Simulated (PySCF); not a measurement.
Match the calculated data to a structure.

All candidates are C6H11FOS.

| technique | computed result |
| --- | --- |
| Rotational structure | rotational constants A, B, C: 1.946, 1.186, 0.838 GHz [GFN2-xTB] |
| NMR, other nuclei | isotropic shieldings of nuclei other than C and H, by class: 272 (1 O), 371 (1 F), 169 (1 S) ppm [GIAO PBE0/pcSseg-1] |
| 13C NMR | chemical shifts (computed TMS as zero) by class: 88.0 (1 C), 71.4 (1 C), 68.3 (1 C), 37.7 (1 C), 29.0 (1 C), 23.3 (1 C) ppm [GIAO PBE0/pcSseg-1] |
| Dipole | 3.54 D [PBE0/pcSseg-1] |
| 1H NMR | chemical shifts (computed TMS as zero) by class: 5.20 (1 H), 3.46 (1 H), 3.30 (1 H), 3.21 (1 H), 2.94 (1 H), 2.26 (1 H), 1.96 (1 H), 1.70 (1 H), 1.54 (1 H), 1.52 (1 H), 1.00 (1 H) ppm [GIAO PBE0/pcSseg-1] |

The electronic properties come from PySCF, for the isolated species, density fitting. Levels stand in brackets. Geometry: GFN2-xTB, one conformer, isolated molecule. NMR values are class means; diastereotopic atoms form classes of their own.

Question: Which candidate is it?
A. `CO[C@H](C)/C(=C\F)SC`
B. `CC[C@@]1(F)[C@H](C)C[S@@]1=O`
C. `O=[S@@]1CCCC[C@H](F)C1`

Answer: C. It is `O=[S@@]1CCCC[C@H](F)C1`. Numbering: `[O:1]=[S@@:2]1[CH2:3][CH2:4][CH2:5][CH2:6][C@H:7]([F:8])[CH2:9]1`. 6 carbons fall into 6 classes; from least to most shielded: sp3 C–F carbon [C7] (88.0 ppm), ring sp3 carbon bound to sulfur [C3] (71.4 ppm), ring sp3 carbon bound to sulfur [C9] (68.3 ppm), ring CH2 carbon [C6] (37.7 ppm), ring CH2 carbon [C4] (29.0 ppm), ring CH2 carbon [C5] (23.3 ppm). Hydrogen classes from least to most shielded: 1 H on an sp3 C–F carbon, C7 (5.20 ppm), 1 H on an sp3 carbon bound to sulfur, C9 (3.46 ppm), 1 H on an sp3 carbon bound to sulfur, C9 (3.30 ppm), 1 H on an sp3 carbon bound to sulfur, C3 (3.21 ppm), 1 H on an sp3 carbon bound to sulfur, C3 (2.94 ppm), 1 H on a ring CH2 carbon, C6 (2.26 ppm), 1 H on a ring CH2 carbon, C4 (1.96 ppm), 1 H on a ring CH2 carbon, C5 (1.70 ppm), 1 H on a ring CH2 carbon, C5 (1.54 ppm), 1 H on a ring CH2 carbon, C4 (1.52 ppm), 1 H on a ring CH2 carbon, C6 (1.00 ppm). The other shieldings belong to: 272 ppm, sulfinyl oxygen [O1]; 371 ppm, alkyl fluorine [F8]; 169 ppm, sulfinyl sulfur [S2]. The optimised geometry has point group C1 and is an asymmetric top.

The others, at the same levels:
- `CC[C@@]1(F)[C@H](C)C[S@@]1=O` fails: its computed 13C shifts are 116.7 (1 C), 59.2 (1 C), 36.9 (1 C), 34.8 (1 C), 15.8 (1 C), 9.1 (1 C) ppm, 1H shifts are 3.37 (1 H), 2.54 (1 H), 2.24 (1 H), 2.04 (1 H), 1.33 (3 H), 1.32 (3 H), 1.30 (1 H) ppm and rotational constant A is 1.630 GHz (against 1.946 GHz).
- `CO[C@H](C)/C(=C\F)SC` fails: its computed 13C shifts are 158.1 (1 C), 129.1 (1 C), 75.9 (1 C), 58.0 (1 C), 23.0 (1 C), 20.9 (1 C) ppm, 1H shifts are 7.35 (1 H), 4.68 (1 H), 3.46 (3 H), 2.38 (3 H), 1.53 (3 H) ppm and rotational constant A is 1.390 GHz (against 1.946 GHz).

Each candidate is one conformer, not necessarily the lowest. The conformers computed, where there is a choice (atom-mapped SMILES and torsion angles):
- `[CH3:1][CH2:2][C@@:3]1([F:4])[C@H:5]([CH3:6])[CH2:7][S@@:8]1=[O:9]`: C1–C2–C3–F4 64°
- `[CH3:1][O:2][C@H:3]([CH3:4])/[C:5](=[CH:6]\[F:7])[S:8][CH3:9]`: C1–O2–C3–C4 -167°, O2–C3–C5–C6 -114°, C3–C5–S8–C9 -52°

The conformers of `O=[S@@]1CCCC[C@H](F)C1` aren't listed.

Timing: 3 timed runs behind this (PBE0/pcSseg-1 NMR shielding; inputs of 20 atoms) took 45 s to 1.7 min of wall time each, on one thread of Arm Neoverse V1 or Intel Xeon at 2.7 GHz (where recorded). Some hosts were shared, so the times are rough.
